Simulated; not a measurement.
The numbers below are computed, except where a source is named.
Task: Fr+, configuration [Rn]. Code: a radial shooting solver on a logarithmic mesh with Libxc functionals. Model: Dirac Kohn-Sham, PBEsol, spin-unpolarised, spherical densities, point nucleus; speed of light set to 102.777 atomic units (0.75 times the physical value, a model run). Some entries of the table are withheld. Estimate them.

| orbital | occ. | eigenvalue (eV) | <r^2> (bohr^2) | r(max) (bohr) |
|---|---|---|---|---|
| 1s1/2 | 2 | -117357.7 | 0.0002159 | 0.006194 |
| 2s1/2 | 2 | -23110.35 | 0.003123 | 0.04291 |
| 2p1/2 | 2 | -22111.79 | 0.002019 | 0.02752 |
| 2p3/2 | 4 | -14900.39 | 0.004171 | 0.04501 |
| 3s1/2 | 2 | -5699.744 | 0.02184 | 0.1270 |
| 3p1/2 | 2 | -5291.039 | 0.01943 | 0.1164 |
| 3p3/2 | 4 | -3633.474 | 0.03148 | 0.1514 |
| 3d3/2 | 4 | -3100.827 | 0.02368 | 0.1158 |
| 3d5/2 | 6 | -2854.014 | 0.02668 | 0.1240 |
| 4s1/2 | 2 | -1407.429 | 0.1061 | 0.2904 |
| 4p1/2 | 2 | -1232.919 | 0.1061 | 0.2865 |
| 4p3/2 | 4 | -807.4383 | 0.1633 | 0.3559 |
| 4d3/2 | 4 | (1) | 0.1663 | 0.3453 |
| 4d5/2 | 6 | (2) | 0.1840 | 0.3631 |
| 5s1/2 | 2 | -292.0106 | 0.4869 | 0.6197 |
| 4f5/2 | 6 | -227.5912 | 0.1909 | 0.3152 |
| 5p1/2 | 2 | -227.5057 | 0.5385 | (3) |
| 4f7/2 | 8 | -214.9722 | 0.2008 | 0.3231 |
| 5p3/2 | 4 | -135.7688 | 0.8449 | (4) |
| 5d3/2 | 4 | -60.9631 | 1.195 | 0.8914 |
| 5d5/2 | 6 | -52.3794 | 1.351 | 0.9410 |
| 6s1/2 | 2 | -43.6303 | 2.636 | 1.378 |
| 6p1/2 | 2 | -26.9264 | 3.543 | 1.540 |
| 6p3/2 | 4 | -15.0324 | 6.429 | 2.035 |

Result: 
(1) 4d3/2 eigenvalue (eV): -575.1527
(2) 4d5/2 eigenvalue (eV): -519.0962
(3) 5p1/2 r(max) (bohr): 0.6416
(4) 5p3/2 r(max) (bohr): 0.7967

Time and hardware: the run behind this needed 0.21 s of wall time on one thread (processor not recorded).
